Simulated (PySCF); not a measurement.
Point groups of optimised structures. Computed with PBE0-D3(BJ)/def2-SVP geometry optimisation, gas phase, def2 core potentials past Kr in PySCF 2.14.0. The symmetry is that of the one conformer found, every atom within 0.08 Å of its image; none is proved a minimum here. The geometries of the anions come from a basis without diffuse functions.

Q: Point group, rotor type and polarity of `[O+]#[N]->[Mo-]1234([Br])(<-[N]#[O+])<-[cH]5[cH]->1[cH]->2[cH-]->3[cH]->45` (MoCp(NO)2Br)?

A: Cs; asymmetric top; symmetry number 1; 2 operations, which sort the 16 atoms into 10 sets; dipole 5.10 D, in the ab plane, which is the mirror; A, B, C = 793.4, 612.8, 529.7 MHz.

Q: Point group, rotor type and polarity of `[F:1][c:2]1[n:3][se:4][n:5][c:6]1[CH2:7][C:8]([F:9])([F:10])[F:11]` with N5–C6–C7–C8 94°?

A: C1; near-prolate asymmetric top; symmetry number 1; this conformer is chiral (no improper operation); dipole 1.99 D.

Q: `[C-:1]#[C:2][CH:3]([CH3:4])[CH3:5]` (charge -1): symmetry, top, dipole?

A: Cs; asymmetric top; symmetry number 1; 2 operations, which sort the 12 atoms into 8 sets; dipole about the centre of mass 8.64 D, in the ac plane, which is the mirror; A, B, C = 8095, 4018, 2949 MHz; heavy atoms equivalent by symmetry: C4/C5.

Q: What symmetry has `[NH4+]`?

A: Td; spherical top; symmetry number 12; 24 operations, which sort the 5 atoms into 2 sets; dipole about the centre of mass forbidden by symmetry (computed 0.00 D).

Q: `[O:1]=[c:2]1[cH:3][c:4]1[Br:5]`: symmetry, top, dipole?

A: Cs; near-prolate asymmetric top; symmetry number 1; 2 operations, which sort the 6 atoms into 6 sets; dipole 3.40 D, in the ab plane, which is the mirror; heavy atoms equivalent by symmetry: none.

Cost: 5 timed runs behind this (PBE0-D3(BJ)/def2-SVP geometry optimisation; inputs of 5 to 16 atoms) needed 0.95 s to 5.3 min of wall time each (median 36 s), on 1 to 2 threads of various AMD EPYC and Arm Neoverse processors (where recorded). Some hosts were shared, so the times are rough.
